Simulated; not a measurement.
Basis sets compared for Cu(pzH)H (C₃H₅CuN₂). Total charge 0; singlet. Geometry PBE-D4/def2-SVP. The program on 4 threads of Arm Neoverse V1 on a shared host; times are rough, and most runs start from earlier orbitals.

```xyz
11

C    -0.2125    0.4448    1.0113
C    -0.9943    1.3106    0.2147
C    -0.8156    0.8582   -1.0914
Cu    1.5843   -1.9045    0.7299
N     0.4057   -0.4782    0.2472
N     0.0256   -0.2077   -1.0198
H    -0.0636    0.4395    2.0967
H    -1.6082    2.1539    0.5449
H    -1.2164    1.2081   -2.0486
H     0.3834   -0.7952   -1.7751
H     2.5115   -3.0295    1.0901
```

Another isomer (singlet) lies 0.03 eV lower at PBE-D4/def2-SVP; other spin states weren't run for this one.

Binding counts from free atoms (C triplet, Cu doublet, N quartet, H doublet) in the same basis, without a counterpoise term.

```csv
level,functions,energy (Eh),HOMO (eV),LUMO (eV),binding per atom (eV),wall time
PBE-D4/def2-SVP,126,-1866.4244,-4.27,-1.65,4.38,1.6 s
PBE0-D4/def2-SVP,126,-1866.4318,-5.32,-0.81,4.21,2.1 s
```

**Question.** Estimate the rows for PBE-D4/def2-TZVP (with forces), PBE0-D4/def2-TZVP.

**Answer.** 
```json
{"level": "PBE-D4/def2-TZVP (with forces)", "functions": "230", "energy (Eh)": "-1866.9268", "HOMO (eV)": "-4.60", "LUMO (eV)": "-1.84", "binding per atom (eV)": "4.28", "wall time": "3.6 s"}
{"level": "PBE0-D4/def2-TZVP", "functions": "230", "energy (Eh)": "-1866.9217", "HOMO (eV)": "-5.63", "LUMO (eV)": "-0.94", "binding per atom (eV)": "4.13", "wall time": "4.9 s"}
```
